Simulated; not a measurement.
# Nudged elastic band run: FH₇W

Input:

```yaml
crystal:
  periodic: [false, false, false]
  atoms:
    - { symbol: W, position_ang: [-0.133945, -0.195184, 0.240424] }
    - { symbol: H, position_ang: [0.860781, -0.281659, 1.642715] }
    - { symbol: H, position_ang: [1.454765, 0.110374, -0.133403] }
    - { symbol: H, position_ang: [0.272953, 0.816271, -1.005544] }
    - { symbol: H, position_ang: [-1.284723, 1.01449, -0.058773] }
    - { symbol: H, position_ang: [-0.776023, -1.728996, -0.152647] }
    - { symbol: H, position_ang: [0.487967, -0.915092, -1.117985] }
    - { symbol: F, position_ang: [0.28003, 1.936239, 1.546535] }
    - { symbol: H, position_ang: [0.996193, 1.491658, 1.945577] }
basis:
  gaussian: { orbitals: def2-SVP }
hamiltonian:
  xc: pbe0
  dispersion: d4
neb:
  order_check: false
  images: 5
  f_tol: 0.05
  max_iterations: 60
  final_atoms:
    - { symbol: W, position_ang: [0.47695398, 0.59774935, -0.00362027] }
    - { symbol: H, position_ang: [-0.19915663, -0.42591942, 1.33435844] }
    - { symbol: H, position_ang: [1.7740016, -0.12078356, 0.79683649] }
    - { symbol: H, position_ang: [-0.46742797, 1.58541267, 0.9826271] }
    - { symbol: H, position_ang: [-1.13321694, 0.15756085, 0.27709335] }
    - { symbol: H, position_ang: [0.50943772, -1.0877407, 0.13843417] }
    - { symbol: H, position_ang: [-0.36608248, -0.39732986, -1.041779] }
    - { symbol: F, position_ang: [1.22494926, 1.71935136, -1.3209365] }
    - { symbol: H, position_ang: [0.33853945, 0.21980032, 1.74388523] }
  initial_path:
    images:
      - { positions_ang: [[-0.133945, -0.195184, 0.240424], [0.860781, -0.281659, 1.642715], [1.454765, 0.110374, -0.133403], [0.272953, 0.816271, -1.005544], [-1.284723, 1.01449, -0.058773], [-0.776023, -1.728996, -0.152647], [0.487967, -0.915092, -1.117985], [0.28003, 1.936239, 1.546535], [0.996193, 1.491658, 1.945577]] }
      - { positions_ang: [[-0.09023694, -0.1409348, 0.17036113], [0.52280588, -0.06641137, 1.78058791], [1.53697478, 0.00640034, -0.02567758], [0.24638985, 1.09325417, -0.76500797], [-1.42549399, 0.72188472, -0.08228282], [-0.58365039, -1.72336177, 0.01303757], [0.36600656, -0.73069874, -1.29641864], [0.69191462, 1.75611897, 1.21634238], [0.89328763, 1.33184948, 1.89595702]] }
      - { positions_ang: [[-0.04652888, -0.0866856, 0.10029826], [0.18483077, 0.14883626, 1.91846083], [1.61918456, -0.09757331, 0.08204784], [0.2198267, 1.37023733, -0.52447194], [-1.56626498, 0.42927944, -0.10579265], [-0.39127779, -1.71772754, 0.17872213], [0.24404613, -0.54630547, -1.47485229], [1.10379924, 1.57599893, 0.88614977], [0.79038226, 1.17204097, 1.84633704]] }
      - { positions_ang: [[-0.00282082, -0.03243641, 0.0302354], [-0.15314435, 0.36408389, 2.05633374], [1.70139433, -0.20154697, 0.18977326], [0.19326354, 1.6472205, -0.28393591], [-1.70703597, 0.13667415, -0.12930247], [-0.19890518, -1.71209331, 0.3444067], [0.12208569, -0.36191221, -1.65328593], [1.51568386, 1.3958789, 0.55595715], [0.68747689, 1.01223245, 1.79671707]] }
      - { positions_ang: [[0.15710411, 0.17762551, 0.01895017], [-0.16848177, 0.10074945, 1.8156753], [1.72559676, -0.17462583, 0.39212767], [-0.02696696, 1.62661789, 0.13825176], [-1.51576296, 0.14363639, 0.0061628], [0.03720912, -1.50397578, 0.27574919], [-0.04063703, -0.37371809, -1.44945029], [1.41877232, 1.50370305, -0.06967407], [0.57116441, 0.74808841, 1.77910645]] }
      - { positions_ang: [[0.31702905, 0.38768743, 0.00766495], [-0.1838192, -0.16258499, 1.57501687], [1.74979918, -0.1477047, 0.59448208], [-0.24719746, 1.60601528, 0.56043943], [-1.32448995, 0.15059862, 0.14162808], [0.27332342, -1.29585824, 0.20709168], [-0.20335976, -0.38552398, -1.24561465], [1.32186079, 1.6115272, -0.69530528], [0.45485193, 0.48394437, 1.76149584]] }
      - { positions_ang: [[0.47695398, 0.59774935, -0.00362027], [-0.19915663, -0.42591942, 1.33435844], [1.7740016, -0.12078356, 0.79683649], [-0.46742797, 1.58541267, 0.9826271], [-1.13321694, 0.15756085, 0.27709335], [0.50943772, -1.0877407, 0.13843417], [-0.36608248, -0.39732986, -1.041779], [1.22494926, 1.71935136, -1.3209365], [0.33853945, 0.21980032, 1.74388523]] }
```

Command:

```bash
$ dft run input.yaml --threads 1 --pin off --max-ram 2048MiB --backend cpu --events-out ev --progress --plain --runs-dir out
```

Output, in part (warnings, iteration lines):

```
NEB end point (image 0): max|allowed force component| = 6.865e-3 eV/Å (the criterion of neb.relax_end_points is 1.000e-2)
NEB end point (image 6): max|allowed force component| = 1.355e-2 eV/Å (the criterion of neb.relax_end_points is 1.000e-2)
NEB iter   1: max|band force component| = 8.602e0 eV/Å  barrier→ = 7.3407 eV  barrier← = 9.4392 eV  Δτ_max = 0.1996 Å  (257 SCF iters)
NEB iter   2: max|band force component| = 3.725e0 eV/Å  barrier→ = 4.1965 eV  barrier← = 6.2951 eV  Δτ_max = 0.2000 Å  (190 SCF iters)
NEB iter   3: max|band force component| = 4.626e0 eV/Å  barrier→ = 2.5808 eV  barrier← = 4.6793 eV  Δτ_max = 0.1011 Å  (179 SCF iters)
NEB iter   4: max|band force component| = 1.936e0 eV/Å  barrier→ = 1.6214 eV  barrier← = 3.7199 eV  Δτ_max = 0.2000 Å  (171 SCF iters)
NEB iter   5: max|band force component| = 1.741e0 eV/Å  barrier→ = 1.0009 eV  barrier← = 3.0994 eV  Δτ_max = 0.2000 Å  (165 SCF iters)
NEB iter   6: max|band force component| = 2.289e0 eV/Å  barrier→ = 0.9850 eV  barrier← = 3.0835 eV  Δτ_max = 0.1045 Å  (165 SCF iters)
NEB iter   7: max|band force component| = 1.457e0 eV/Å  barrier→ = 1.0592 eV  barrier← = 3.1578 eV  Δτ_max = 0.1028 Å  (158 SCF iters)
NEB iter   8: max|band force component| = 1.141e0 eV/Å  barrier→ = 1.0776 eV  barrier← = 3.1761 eV  Δτ_max = 0.1003 Å  (158 SCF iters)
NEB iter   9: max|band force component| = 1.202e0 eV/Å  barrier→ = 1.0357 eV  barrier← = 3.1342 eV  Δτ_max = 0.0503 Å  (156 SCF iters)
NEB iter  10: max|band force component| = 1.274e0 eV/Å  barrier→ = 1.0230 eV  barrier← = 3.1215 eV  Δτ_max = 0.0250 Å  (157 SCF iters)
NEB iter  11: max|band force component| = 1.278e0 eV/Å  barrier→ = 0.9939 eV  barrier← = 3.0925 eV  Δτ_max = 0.0251 Å  (156 SCF iters)
NEB iter  12: max|band force component| = 1.257e0 eV/Å  barrier→ = 0.9512 eV  barrier← = 3.0497 eV  Δτ_max = 0.0506 Å  (157 SCF iters)
NEB iter  13: max|band force component| = 1.097e0 eV/Å  barrier→ = 0.8511 eV  barrier← = 2.9496 eV  Δτ_max = 0.1021 Å  (159 SCF iters)
NEB iter  14: max|band force component| = 7.779e-1 eV/Å  barrier→ = 0.6398 eV  barrier← = 2.7384 eV  Δτ_max = 0.2000 Å  (159 SCF iters)
NEB iter  15: max|band force component| = 8.601e-1 eV/Å  barrier→ = 0.4287 eV  barrier← = 2.5273 eV  Δτ_max = 0.1017 Å  (164 SCF iters)
NEB iter  16: max|band force component| = 7.288e-1 eV/Å  barrier→ = 0.3549 eV  barrier← = 2.4535 eV  Δτ_max = 0.1038 Å  (156 SCF iters)
NEB iter  17: max|band force component| = 5.063e-1 eV/Å  barrier→ = 0.3017 eV  barrier← = 2.4002 eV  Δτ_max = 0.1031 Å  (148 SCF iters)
NEB iter  18: max|band force component| = 3.030e-1 eV/Å  barrier→ = 0.2882 eV  barrier← = 2.3867 eV  CI = image 1  Δτ_max = 0.1023 Å  (152 SCF iters)
NEB iter  19: max|band force component| = 3.629e-1 eV/Å  barrier→ = 0.2934 eV  barrier← = 2.3919 eV  CI = image 1  Δτ_max = 0.0500 Å  (151 SCF iters)
NEB iter  20: max|band force component| = 6.008e-1 eV/Å  barrier→ = 0.2986 eV  barrier← = 2.3971 eV  CI = image 1  Δτ_max = 0.0250 Å  (142 SCF iters)
NEB iter  21: max|band force component| = 6.830e-1 eV/Å  barrier→ = 0.3018 eV  barrier← = 2.4003 eV  CI = image 1  Δτ_max = 0.0250 Å  (149 SCF iters)
NEB iter  22: max|band force component| = 7.382e-1 eV/Å  barrier→ = 0.3043 eV  barrier← = 2.4028 eV  CI = image 1  Δτ_max = 0.0504 Å  (144 SCF iters)
NEB iter  23: max|band force component| = 7.887e-1 eV/Å  barrier→ = 0.3085 eV  barrier← = 2.4071 eV  CI = image 1  Δτ_max = 0.1007 Å  (144 SCF iters)
NEB iter  24: max|band force component| = 7.917e-1 eV/Å  barrier→ = 0.3127 eV  barrier← = 2.4112 eV  CI = image 1  Δτ_max = 0.2000 Å  (151 SCF iters)
NEB iter  25: max|band force component| = 1.284e0 eV/Å  barrier→ = 0.3163 eV  barrier← = 2.4148 eV  CI = image 1  Δτ_max = 0.1006 Å  (149 SCF iters)
NEB iter  26: max|band force component| = 7.691e-1 eV/Å  barrier→ = 0.3128 eV  barrier← = 2.4113 eV  CI = image 1  Δτ_max = 0.2000 Å  (152 SCF iters)
NEB iter  27: max|band force component| = 3.940e-1 eV/Å  barrier→ = 0.3070 eV  barrier← = 2.4055 eV  CI = image 1  Δτ_max = 0.2000 Å  (157 SCF iters)
NEB iter  28: max|band force component| = 6.091e-1 eV/Å  barrier→ = 0.2976 eV  barrier← = 2.3961 eV  CI = image 1  Δτ_max = 0.1014 Å  (148 SCF iters)
NEB iter  29: max|band force component| = 6.041e-1 eV/Å  barrier→ = 0.2875 eV  barrier← = 2.3861 eV  CI = image 1  Δτ_max = 0.0504 Å  (150 SCF iters)
NEB iter  30: max|band force component| = 4.389e-1 eV/Å  barrier→ = 0.2814 eV  barrier← = 2.3800 eV  CI = image 1  Δτ_max = 0.0505 Å  (146 SCF iters)
NEB iter  31: max|band force component| = 5.421e-1 eV/Å  barrier→ = 0.2763 eV  barrier← = 2.3748 eV  CI = image 1  Δτ_max = 0.1015 Å  (149 SCF iters)
NEB iter  32: max|band force component| = 6.590e-1 eV/Å  barrier→ = 0.2643 eV  barrier← = 2.3628 eV  CI = image 1  Δτ_max = 0.1016 Å  (150 SCF iters)
NEB iter  33: max|band force component| = 5.806e-1 eV/Å  barrier→ = 0.2558 eV  barrier← = 2.3543 eV  CI = image 1  Δτ_max = 0.1014 Å  (149 SCF iters)
NEB iter  34: max|band force component| = 4.742e-1 eV/Å  barrier→ = 0.2443 eV  barrier← = 2.3428 eV  CI = image 1  Δτ_max = 0.2000 Å  (149 SCF iters)
NEB iter  35: max|band force component| = 5.055e-1 eV/Å  barrier→ = 0.2198 eV  barrier← = 2.3184 eV  CI = image 1  Δτ_max = 0.1025 Å  (149 SCF iters)
NEB iter  36: max|band force component| = 5.349e-1 eV/Å  barrier→ = 0.2149 eV  barrier← = 2.3134 eV  CI = image 1  Δτ_max = 0.0501 Å  (148 SCF iters)
NEB iter  37: max|band force component| = 4.237e-1 eV/Å  barrier→ = 0.2223 eV  barrier← = 2.3208 eV  CI = image 1  Δτ_max = 0.1015 Å  (147 SCF iters)
NEB iter  38: max|band force component| = 3.892e-1 eV/Å  barrier→ = 0.2306 eV  barrier← = 2.3292 eV  CI = image 1  Δτ_max = 0.1034 Å  (147 SCF iters)
NEB iter  39: max|band force component| = 3.508e-1 eV/Å  barrier→ = 0.2123 eV  barrier← = 2.3108 eV  CI = image 1  Δτ_max = 0.1033 Å  (147 SCF iters)
NEB iter  40: max|band force component| = 4.366e-1 eV/Å  barrier→ = 0.1990 eV  barrier← = 2.2976 eV  CI = image 1  Δτ_max = 0.0999 Å  (141 SCF iters)
NEB iter  41: max|band force component| = 5.487e-1 eV/Å  barrier→ = 0.2150 eV  barrier← = 2.3135 eV  CI = image 1  Δτ_max = 0.0998 Å  (138 SCF iters)
NEB iter  42: max|band force component| = 7.024e-1 eV/Å  barrier→ = 0.2304 eV  barrier← = 2.3290 eV  CI = image 1  Δτ_max = 0.1004 Å  (150 SCF iters)
NEB iter  43: max|band force component| = 7.247e-1 eV/Å  barrier→ = 0.2176 eV  barrier← = 2.3161 eV  CI = image 1  Δτ_max = 0.2000 Å  (147 SCF iters)
NEB iter  44: max|band force component| = 6.999e-1 eV/Å  barrier→ = 0.2462 eV  barrier← = 2.3448 eV  CI = image 1  Δτ_max = 0.2000 Å  (148 SCF iters)
NEB iter  45: max|band force component| = 1.516e0 eV/Å  barrier→ = 0.2194 eV  barrier← = 2.3179 eV  CI = image 1  Δτ_max = 0.1035 Å  (158 SCF iters)
NEB iter  46: max|band force component| = 1.391e0 eV/Å  barrier→ = 0.1956 eV  barrier← = 2.2942 eV  CI = image 1  Δτ_max = 0.2000 Å  (149 SCF iters)
NEB iter  47: max|band force component| = 1.808e0 eV/Å  barrier→ = 0.2288 eV  barrier← = 2.3274 eV  CI = image 1  Δτ_max = 0.2000 Å  (162 SCF iters)
NEB iter  48: max|band force component| = 2.863e0 eV/Å  barrier→ = 0.4338 eV  barrier← = 2.5323 eV  CI = image 5  Δτ_max = 0.2000 Å  (165 SCF iters)
NEB iter  49: max|band force component| = 1.671e0 eV/Å  barrier→ = 0.3425 eV  barrier← = 2.4411 eV  CI = image 1  Δτ_max = 0.2000 Å  (161 SCF iters)
NEB iter  50: max|band force component| = 1.242e0 eV/Å  barrier→ = 0.1889 eV  barrier← = 2.2875 eV  CI = image 1  Δτ_max = 0.2000 Å  (157 SCF iters)
NEB iter  51: max|band force component| = 1.638e0 eV/Å  barrier→ = 0.1680 eV  barrier← = 2.2665 eV  CI = image 1  Δτ_max = 0.1002 Å  (160 SCF iters)
NEB iter  52: max|band force component| = 1.623e0 eV/Å  barrier→ = 0.1850 eV  barrier← = 2.2835 eV  CI = image 1  Δτ_max = 0.1057 Å  (154 SCF iters)
NEB iter  53: max|band force component| = 1.634e0 eV/Å  barrier→ = 0.2025 eV  barrier← = 2.3010 eV  CI = image 1  Δτ_max = 0.1021 Å  (151 SCF iters)
NEB iter  54: max|band force component| = 1.355e0 eV/Å  barrier→ = 0.2179 eV  barrier← = 2.3165 eV  CI = image 1  Δτ_max = 0.1034 Å  (145 SCF iters)
NEB iter  55: max|band force component| = 9.653e-1 eV/Å  barrier→ = 0.2313 eV  barrier← = 2.3299 eV  CI = image 1  Δτ_max = 0.2000 Å  (150 SCF iters)
NEB iter  56: max|band force component| = 8.491e-1 eV/Å  barrier→ = 0.2423 eV  barrier← = 2.3408 eV  CI = image 1  Δτ_max = 0.2000 Å  (162 SCF iters)
NEB iter  57: max|band force component| = 9.791e-1 eV/Å  barrier→ = 0.2123 eV  barrier← = 2.3108 eV  CI = image 1  Δτ_max = 0.0999 Å  (158 SCF iters)
NEB iter  58: max|band force component| = 7.478e-1 eV/Å  barrier→ = 0.1877 eV  barrier← = 2.2862 eV  CI = image 1  Δτ_max = 0.1000 Å  (147 SCF iters)
NEB iter  59: max|band force component| = 9.838e-1 eV/Å  barrier→ = 0.1646 eV  barrier← = 2.2632 eV  CI = image 1  Δτ_max = 0.2000 Å  (151 SCF iters)
NEB iter  60: max|band force component| = 1.052e0 eV/Å  barrier→ = 0.1203 eV  barrier← = 2.2189 eV  CI = image 1  Δτ_max = 0.0996 Å  (155 SCF iters)
Error: NEB band did not converge after 60 iterations: max|band force component| = 1.05e0 eV/Å (threshold 5.0e-2); raise `neb.max_iterations` in a new run, which can start from the last band evaluated (`neb.initial_path`, with `crystal.atoms` and `neb.final_atoms` set to its first and last images), …
```

It did not converge within its limit. The band didn't meet its force threshold, so its energies are provisional: the largest band force was still 1.05 eV/Å, and over the last iterations the top moved between 0.12 and 0.19 eV. Neighbouring images lie up to 3.8 Å apart, so the band is torn or far too coarse. The orbitals stay closed-shell, which can raise the energy where a bond breaks towards radicals; this wasn't checked here.

Final band (atoms are numbered from 1 in the order of the input):

| image | path coordinate (Å) | energy (kJ/mol) | F8–H9 (Å) | W1–F8 (Å) | W1–H9 (Å) |
| --- | --- | --- | --- | --- | --- |
| 0 | 0.00 | 0.0 | 0.93 | 2.53 | 2.65 |
| 1 | 3.79 | 11.6 | 0.93 | 2.94 | 2.51 |
| 2 | 7.09 | -123.9 | 2.40 | 1.88 | 2.16 |
| 3 | 10.38 | -97.1 | 2.54 | 1.88 | 2.04 |
| 4 | 13.67 | -63.5 | 2.74 | 1.88 | 1.90 |
| 5 | 16.98 | -154.4 | 3.69 | 1.91 | 1.79 |
| 6 | 20.35 | -202.5 | 3.53 | 1.88 | 1.79 |

The run took 17 min on 1 thread of Arm Neoverse V1, with other jobs on the host, peak memory 0.17 GiB.
